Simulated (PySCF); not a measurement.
# From computed data to an observable: oscillator strength and radiative lifetime

Al(H)2(F)(HOMe) (CH6AlFO), SMILES CO.[F][AlH2] (of its parts, which are bonded in the computed structure), neutral, multiplicity 1.

Coordinates come from a B3LYP-D3(BJ)/def2-SVP optimisation.

TDDFT-LC-ωPBE/def2-SVPD (PySCF) puts the first singlet state with f over 0.02 at 7.17 eV (vertical), with the transition dipole (-0.044, -0.308, 0.174) in atomic units.

Problem. Find the oscillator strength, the wavelength and the radiative lifetime that this transition would have in vacuum if emission retraced absorption.

Solution. 
|μ|² = 0.1271 au, so |μ| = 0.91 D. ΔE = 7.17/27.211 = 0.2635 hartree. f = (2/3) ΔE |μ|² = 0.022 (the program prints 0.022).
λ = 1239.84/7.17 = 173 nm; ν = 57830 cm⁻¹.
Einstein's coefficient A = 0.6670 ν² f s⁻¹ (ν in cm⁻¹) = 5.0e7 s⁻¹, so τ = 1/A = 20 ns. This state is S1. The figure is the radiative limit of this one transition; relaxation, internal conversion, crossing to triplets and a medium change what is measured.
